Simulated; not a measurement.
# Strength of the Sn–H bond: GeH3(SnH3) → GeH3(SnH2) + H

Species: GeH3(SnH3), singlet; GeH3(SnH2), doublet; H atom, doublet. 

Shapes, held fixed at every level: PBE0-D4/def2-TZVP. Programs: an electronic-structure code. The zero-point and thermal change to 298 K, harmonic and unscaled (PBE0-D4/def2-TZVP), is -15.4 kJ/mol.

| level | kind | ΔH(298 K) (kJ/mol) | less CCSD(T)/def2-TZVPP | core time (sum over the molecules) |
| --- | --- | --- | --- | --- |
| SPW92/def2-TZVPP | LDA | +335.2 | +23.6 | 5.6 s |
| r2SCAN-D4/def2-TZVPP | meta-GGA | +298.4 | -13.2 | 22 s |
| B3LYP-D4/def2-TZVPP | global hybrid | +305.7 | -5.9 | 19 s |
| BHLYP-D4/def2-TZVPP | global hybrid | +306.1 | -5.5 | 15 s |
| r2SCAN0-D4/def2-TZVPP | global hybrid | +299.0 | -12.6 | 24 s |
| CCSD(T)/def2-SVP | coupled cluster or CI | +295.5 | -16.1 | 30 s |
| CCSD(T)/def2-TZVPP | coupled cluster or CI | +311.6 | 0.0 | 2 min |

The highest level, CCSD(T)/def2-TZVPP, gives ΔH(298 K) = +311.6 kJ/mol; the levels span +295.5 to +335.2. The column of differences is taken from that level and isn't an error. No measured value is set beside it here. Open shells run unrestricted unless RO is named. For atoms past krypton def2 sets carry core potentials with scalar relativity. Relativity is left out for Ge unless named. Correlated rows may include outer-core shells of Ge, Sn, which these sets cover unevenly. Core time is wall time times threads, on shared x86 and Arm servers, and rough.

Run times: 23 timed runs behind this (inputs of 7 to 11 atoms) took 0.9 s to 7 min of wall time each (median 4.9 s), on 2 to 4 threads of AMD EPYC 7R13 or Intel Xeon Platinum 8488C (where recorded), plus one NVIDIA H100 GPU for one of the runs. Some hosts and some GPUs were shared, and the program was a development build.
